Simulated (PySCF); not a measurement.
NICS in isomers of C9H10O2.

Definitions: NICS(0) = −σiso at the ring centroid; NICS(1) = −σiso and NICS(1)zz = −σzz at ±1 Å along the ring normal z. Level: GIAO PBE0/pcSseg-1 (PySCF, non-relativistic, gas phase) on the GFN2-xTB geometries, one conformer each. Atom numbers follow the mapped SMILES.

Question: Order these rings by mean NICS(1)zz, lowest (most negative) first (ppm).
A. ring C5–C6–C7 in `[O:1]=[CH:2][O:3][CH2:4][C@@H:5]1[CH2:6][C:7]12[CH:8]=[CH:9][CH:10]=[CH:11]2`
B. ring C6–C7–C8–C9–C10–C11 in `[CH3:1][CH2:2][O:3][C:4](=[O:5])[c:6]1[cH:7][cH:8][cH:9][cH:10][cH:11]1`
C. ring C3–C4–C5–C6–C7–C10 in `[CH3:1][CH2:2][c:3]1[cH:4][cH:5][cH:6][c:7]([CH:8]=[O:9])[c:10]1[OH:11]`
D. ring C5–C6–C7–C8–C10–C11 in `[CH3:1][O:2][C:3](=[O:4])[c:5]1[cH:6][cH:7][c:8]([CH3:9])[cH:10][cH:11]1`

Answer: B (-28.2), D (-26.8), C (-23.0), A (-20.4).

| SMILES | ring | NICS(0) | NICS(1) | NICS(1)zz | HOMA | rms pucker (Å) | ring atoms with four or more neighbours |
| --- | --- | --- | --- | --- | --- | --- | --- |
| CCOC(=O)c1ccccc1 | 6-membered carbocycle; formal bonds all aromatic | -8.5 | -11.4 | -28.2 | 0.99 | 0.00 | 0 |
| COC(=O)c1ccc(C)cc1 | 6-membered carbocycle; formal bonds all aromatic | -8.2 | -11.1 | -26.8 | 0.99 | 0.00 | 0 |
| CCc1cccc(C=O)c1O | 6-membered carbocycle; formal bonds all aromatic | -8.4 | -10.1 | -23.0 | 0.94 | 0.00 | 0 |
| O=COC[C@@H]1CC12C=CC=C2 | 3-membered carbocycle; formal bonds all single | -41.1 | -6.6 | -20.4 | – | 0.00 | 3 |

NICS(0) gives another order. The isotropic NICS(1) gives the same order. HOMA uses Krygowski's 1993 parameters; it is left out where a ring has a four-coordinate atom, a triple bond, no multiple bond or a kind of bond without parameters. NICS(1) and NICS(1)zz are means over the two faces.

Time and hardware: 4 timed runs behind this (PBE0/pcSseg-1 NMR shielding; inputs of 21 atoms) took 46 to 89 s of wall time each, on one thread (processor not recorded).
